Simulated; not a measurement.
`CC(F)C(F)(F)CF` at its PBE0-D4/def2-TZVP geometry, where that method's forces vanish. The species carries charge 0 and has multiplicity 1.

```csv
atom,x (Å),y (Å),z (Å)
C1,-1.8072,-0.2125,-0.6933
C2,-0.6837,-0.2141,0.3069
F3,-0.4745,-1.4999,0.7766
C4,0.6385,0.2712,-0.2735
F5,0.4729,1.5652,-0.6532
F6,0.9573,-0.4378,-1.3872
C7,1.8216,0.1655,0.6652
F8,1.5571,0.8569,1.8210
H9,-1.5693,-0.8602,-1.5375
H10,-2.7189,-0.5716,-0.2153
H11,-1.9817,0.7994,-1.0612
H12,-0.9099,0.4182,1.1704
H13,2.6954,0.6030,0.1758
H14,2.0025,-0.8833,0.9056
```

For each bond, give half the difference of the two atoms' forces along it (eV/Å; positive pushes the atoms apart) under PBE-D4, r2SCAN-D4, B3LYP-D4, ωB97M-V in def2-TZVPP. (Estimate.)

The program gave:
```json
{"bond": "C1–C2", "length (Å)": "1.504", "PBE-D4": "-0.06", "r2SCAN-D4": "0.02", "B3LYP-D4": "0.10", "ωB97M-V": "0.12"}
{"bond": "C1–H9", "length (Å)": "1.090", "PBE-D4": "0.11", "r2SCAN-D4": "-0.03", "B3LYP-D4": "-0.06", "ωB97M-V": "-0.08"}
{"bond": "C1–H10", "length (Å)": "1.090", "PBE-D4": "0.09", "r2SCAN-D4": "-0.03", "B3LYP-D4": "-0.07", "ωB97M-V": "-0.07"}
{"bond": "C1–H11", "length (Å)": "1.091", "PBE-D4": "0.10", "r2SCAN-D4": "-0.03", "B3LYP-D4": "-0.07", "ωB97M-V": "-0.07"}
{"bond": "C2–F3", "length (Å)": "1.385", "PBE-D4": "0.56", "r2SCAN-D4": "0.37", "B3LYP-D4": "0.39", "ωB97M-V": "0.25"}
{"bond": "C2–C4", "length (Å)": "1.523", "PBE-D4": "-0.13", "r2SCAN-D4": "-0.12", "B3LYP-D4": "-0.09", "ωB97M-V": "-0.09"}
{"bond": "C2–H12", "length (Å)": "1.094", "PBE-D4": "0.06", "r2SCAN-D4": "-0.09", "B3LYP-D4": "-0.19", "ωB97M-V": "-0.18"}
{"bond": "C4–F5", "length (Å)": "1.359", "PBE-D4": "0.58", "r2SCAN-D4": "0.31", "B3LYP-D4": "0.32", "ωB97M-V": "0.20"}
{"bond": "C4–F6", "length (Å)": "1.358", "PBE-D4": "0.57", "r2SCAN-D4": "0.31", "B3LYP-D4": "0.32", "ωB97M-V": "0.20"}
{"bond": "C4–C7", "length (Å)": "1.514", "PBE-D4": "-0.15", "r2SCAN-D4": "-0.11", "B3LYP-D4": "-0.06", "ωB97M-V": "-0.04"}
{"bond": "C7–F8", "length (Å)": "1.373", "PBE-D4": "0.53", "r2SCAN-D4": "0.36", "B3LYP-D4": "0.41", "ωB97M-V": "0.30"}
{"bond": "C7–H13", "length (Å)": "1.093", "PBE-D4": "0.06", "r2SCAN-D4": "-0.08", "B3LYP-D4": "-0.16", "ωB97M-V": "-0.15"}
{"bond": "C7–H14", "length (Å)": "1.091", "PBE-D4": "0.05", "r2SCAN-D4": "-0.08", "B3LYP-D4": "-0.15", "ωB97M-V": "-0.14"}
```

B3LYP here is the variant with VWN-RPA as its local correlation; programs differ in this.

Wall-clock times of runs on this molecule (14 atoms): PBE0-D4/def2-TZVPP single point, 12 s; r2SCAN-D4/def2-TZVPP single point, 12 s; B3LYP-D4/def2-TZVPP single point, 12 s; PBE-D4/def2-TZVPP single point, 14 s; wB97M-V/def2-TZVPP single point, 17 s; PBE0-D4/def2-TZVP relaxation, 24 s. They ran on one NVIDIA H100 GPU, with 2 threads of AMD EPYC 7R13. The hosts and some GPUs were shared with other jobs. The program was a development build.
